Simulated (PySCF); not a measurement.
Telling isomers of C3H10OSi4 apart by NMR

PySCF calculation with GIAO PBE0/pcSseg-1 shieldings and coordinates at the GFN2-xTB level; isolated molecule, fast rotation and ring inversion assumed for equivalent nuclei, one conformer, relativity neglected.

Scale: 1H (σ = 31.72 ppm) and 13C (σ = 186.93 ppm) against TMS (reference shieldings calculated alike). Where no couplings were computed, multiplicities follow the n + 1 count of equivalent neighbours, and m marks all less simple cases (inequivalent or close neighbours, rings, F or P nearby). Shifts are as computed. Against solution values, carbons near 30 ppm lie about +3 ppm off and those near 130 ppm about +5 ppm. Of 1211 compounds with measured shifts, 218 miss one by over three times the rms of a fit or turn the order of signals round; such compounds aren't used in these exercises. OH and NH positions are gas-phase values without hydrogen bonding to other molecules.

(1) Tabulate the signals of `C#C[Si@@]1(C)[SiH2][SiH2][Si@@H]1O`, `CC#C[Si@H]1[SiH2][Si@@H](O)[SiH2]1`, `CC#C[Si@H]1[SiH2][Si@H](O)[SiH2]1`, `C#C[Si@@H]1[SiH2][SiH2][Si@H]1OC` and their relative energies.

(2) What is the quickest way to tell CC#C[Si@H]1[SiH2][Si@H](O)[SiH2]1 from C#C[Si@@H]1[SiH2][SiH2][Si@H]1OC?

(3) What is the quickest way to tell CC#C[Si@H]1[SiH2][Si@@H](O)[SiH2]1 from CC#C[Si@H]1[SiH2][Si@H](O)[SiH2]1?

(4) What is the quickest way to tell CC#C[Si@H]1[SiH2][Si@@H](O)[SiH2]1 from C#C[Si@@H]1[SiH2][SiH2][Si@H]1OC?

Results:

(1) 
```json
{"SMILES": "C#C[Si@@]1(C)[SiH2][SiH2][Si@@H]1O", "carbon types": "1×C 1×CH 1×CH3", "δC": "109.5, 88.3, -0.7", "δH": "6.66 (m, 1H), 4.22 (m, 1H), 4.05 (m, 1H), 4.03 (m, 1H), 4.02 (m, 1H), 2.30 (s, 1H), 0.60 (s, 3H), 0.30 (br s, 1H)", "E rel. (kcal/mol)": "0.0"}
{"SMILES": "CC#C[Si@H]1[SiH2][Si@@H](O)[SiH2]1", "carbon types": "2×C 1×CH3", "δC": "118.4, 79.4, 6.7", "δH": "6.31 (m, 1H), 4.86 (m, 1H), 4.33 (m, 2H), 4.15 (m, 2H), 2.12 (s, 3H), 0.13 (br s, 1H)", "E rel. (kcal/mol)": "1.4"}
{"SMILES": "CC#C[Si@H]1[SiH2][Si@H](O)[SiH2]1", "carbon types": "2×C 1×CH3", "δC": "119.8, 79.8, 6.7", "δH": "6.74 (m, 1H), 5.14 (m, 1H), 4.34 (m, 2H), 4.14 (m, 2H), 2.07 (s, 3H), 0.15 (br s, 1H)", "E rel. (kcal/mol)": "1.6"}
{"SMILES": "C#C[Si@@H]1[SiH2][SiH2][Si@H]1OC", "carbon types": "1×C 1×CH 1×CH3", "δC": "110.5, 84.2, 55.2", "δH": "6.38 (m, 1H), 5.18 (m, 1H), 4.26 (m, 1H), 4.24 (m, 1H), 4.20 (m, 1H), 3.92 (m, 1H), 3.63 (s, 3H), 2.25 (d, 1H)", "E rel. (kcal/mol)": "19.9"}
```

Energies are electronic energies at PBE0/pcSseg-1 on these geometries, without zero-point or thermal terms, each for the one conformer computed, which needn't be the lowest.

(2) Both give the same number of carbon signals, but DEPT or the intensities differ. The first has a propargylic methyl carbon (CH3) at 6.7 ppm, the second a terminal alkyne carbon (CH) at 110.5 ppm. Their most deshielded carbons lie at 119.8 and 110.5 ppm.

(3) Both give the same number of carbon signals, with the same numbers of each carbon type, so the positions decide. The first has an alkyne carbon (C) at 118.4 ppm, the second an alkyne carbon (C) at 119.8 ppm. In the proton spectra the most deshielded non-exchanging signals are 6.31 (m, 1H) and 6.74 (m, 1H).

(4) Both give the same number of carbon signals, but DEPT or the intensities differ. The first has a propargylic methyl carbon (CH3) at 6.7 ppm, the second a terminal alkyne carbon (CH) at 110.5 ppm. Their most deshielded carbons lie at 118.4 and 110.5 ppm.

Run times: 4 timed runs behind this (PBE0/pcSseg-1 NMR shielding; inputs of 18 atoms) took 42 s to 2.8 min of wall time each, on one thread of Intel Xeon Platinum 8488C or Intel Xeon at 2.5 GHz. The hosts were shared with other jobs.
